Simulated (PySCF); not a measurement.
Ga(Cl)2(OH)(NH3) (Cl2GaH4NO), SMILES N.[OH][Ga]([Cl])[Cl] (of its parts, which are bonded in the computed structure), neutral, multiplicity 1. Atoms are numbered in the order given.

```xyz
9

Ga    -0.1770    -0.1665     0.0000
Cl     0.0497     0.9761     1.8480
Cl     0.0497     0.9761    -1.8480
O     -1.2767    -1.5963     0.0000
H     -2.2192    -1.3906     0.0000
N      1.5396    -1.3239     0.0000
H      1.2387    -2.3025     0.0000
H      2.1061    -1.1478    -0.8328
H      2.1061    -1.1478     0.8328
```
Charge 0, spin multiplicity 1.

Geometry optimised at B3LYP-D3(BJ)/def2-SVP. The structure was generated by enumeration; whether it is a known compound was not checked. The values are those of a single conformer.

All values below come from PBE0/pcSseg-1 run with PySCF.

GIAO shieldings, no solvent; atoms alike by connectivity are averaged. δ = σ(ref) − σ: ³⁵Cl against HCl (σ = 945.9 ppm); ¹⁷O against H2O (σ = 334.2 ppm); ¹H against TMS (σ = 31.56 ppm); ¹⁵N against NH3 (σ = 267.4 ppm), references at their B3LYP-D3(BJ)/def2-TZVP geometries, non-relativistic (without spin–orbit terms, shifts of atoms bonded to Cl or Br come out too high).

| nucleus | atoms | count | δ (ppm) |
|---|---|---|---|
| ³⁵Cl | Cl2, Cl3 | 2 | -2.2 |
| ¹⁷O | O4 | 1 | 45.7 |
| ¹H | H7, H8, H9 | 3 | 2.68 |
| ¹H | H5 | 1 | 1.32 |
| ¹⁵N | N6 | 1 | 46.0 |
